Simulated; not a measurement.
Cost and result up the ladder for Rh2(CO)8 unbridged (Rh₂C₈O₈) (18 atoms). Charge 0, multiplicity 1. Geometry: PBE-D4/def2-SVP.

```
atom   x (Å)   y (Å)   z (Å)
  C1  -0.470  -1.563  -1.352
  C2  -2.810  -0.809   0.157
  C3  -1.503   0.949  -2.327
  C4  -1.283   1.620   0.470
  C5   0.134  -1.016   1.855
  C6   1.802   1.340   1.881
  C7   2.512  -1.480   0.289
  C8   1.620   0.959  -0.972
  O9  -0.062  -2.538  -1.825
 O10  -3.786  -1.287   0.552
 O11  -1.742   1.467  -3.333
 O12  -1.369   2.584   1.105
 O13  -0.482  -1.612   2.633
 O14   2.209   2.117   2.634
 O15   3.318  -2.297   0.147
 O16   1.910   1.567  -1.914
Rh17  -1.260   0.041  -0.634
Rh18   1.263  -0.041   0.635
```

The program on 2 threads of AMD EPYC 7R13 on a shared host and a share (18 GiB) of an NVIDIA H100 80GB HBM3. Times are rough, and most runs start from the orbitals of an earlier one. PBE0-D4/def2-TZVP serves as the yardstick here, not as an exact answer. Differences are given only for rows in sets of like size (and for xTB, whose basis is part of the method), since another set adds its own error. Binding counts from free atoms at the same level (C triplet, O triplet, Rh quartet; other spins of the atoms weren't run), without zero-point energy or a counterpoise term.

In the def2 sets Rh takes a core potential; there is no spin–orbit coupling. Correlated methods freeze 16 core orbitals; core or outer-core shells of Rh are correlated, in sets that lack core-valence functions. The rows differ in basis, and correlated rows in double-zeta sets carry the largest basis error. Single mean-field runs in def2-TZVP are fitted with def2-universal-jkfit. No other spin state of charge 0 was run. Another isomer (singlet) lies 0.05 eV lower at PBE0-D4/def2-TZVP; other spin states weren't run for this one.

Correlated methods converge slowly with the basis, most of all in double-zeta sets.

```json
{"level": "PBE-D4/def2-TZVP (with forces)", "functions": "576", "wall time": "17 s", "binding energy per atom (eV)": "6.18", "difference from PBE0-D4/def2-TZVP (eV)": "0.44", "remarks": "–"}
{"level": "BLYP-D4/def2-TZVP", "functions": "576", "wall time": "17 s", "binding energy per atom (eV)": "5.93", "difference from PBE0-D4/def2-TZVP (eV)": "0.19", "remarks": "–"}
{"level": "r2SCAN-D4/def2-TZVP", "functions": "576", "wall time": "19 s", "binding energy per atom (eV)": "5.85", "difference from PBE0-D4/def2-TZVP (eV)": "0.11", "remarks": "–"}
{"level": "PBE-D4/def2-SVP", "functions": "286", "wall time": "24 s", "binding energy per atom (eV)": "6.28", "difference from PBE0-D4/def2-TZVP (eV)": "–", "remarks": "–"}
{"level": "PBE0-D4/def2-TZVP", "functions": "576", "wall time": "25 s", "binding energy per atom (eV)": "5.75", "difference from PBE0-D4/def2-TZVP (eV)": "0.00", "remarks": "–"}
{"level": "MP2/def2-TZVP", "functions": "576", "wall time": "25 s", "binding energy per atom (eV)": "6.18", "difference from PBE0-D4/def2-TZVP (eV)": "0.43", "remarks": "test for broken spin undecided"}
{"level": "PBE0-D4/def2-SVP", "functions": "286", "wall time": "30 s", "binding energy per atom (eV)": "5.82", "difference from PBE0-D4/def2-TZVP (eV)": "–", "remarks": "–"}
{"level": "CCSD(T)/def2-SVP", "functions": "286", "wall time": "58 s", "binding energy per atom (eV)": "5.54", "difference from PBE0-D4/def2-TZVP (eV)": "–", "remarks": "test for broken spin undecided"}
```
